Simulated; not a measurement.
Charge is removed step by step from the 7s down level of Am, starting from [Rn] 5f7 7s(up 1, down 1). Method: non-relativistic Kohn-Sham, PBE, spin-polarised, spherical densities, point nucleus; open shells are filled with parallel spins first (spin-orbit coupling, left out, can overturn this in heavy ions); relativity is left out, which matters for an element this heavy; computed with a radial shooting solver on a logarithmic mesh with Libxc functionals.

removed (e),E - E(0) (eV),eigenvalue (eV)
0,0.000,-3.129
0.125,0.420,-3.599
0.25,0.900,-4.075
0.375,1.439,-4.556
0.5,2.039,-5.043
0.625,2.701,-5.539
0.75,3.424,-6.045
0.875,4.212,-6.552

The mean slope of the eigenvalue, de/dn, is 3.91 eV per electron.

Run times: 8 timed runs behind this took 0.27 to 0.29 s of wall time each (median 0.28 s), on one thread (processor not recorded).
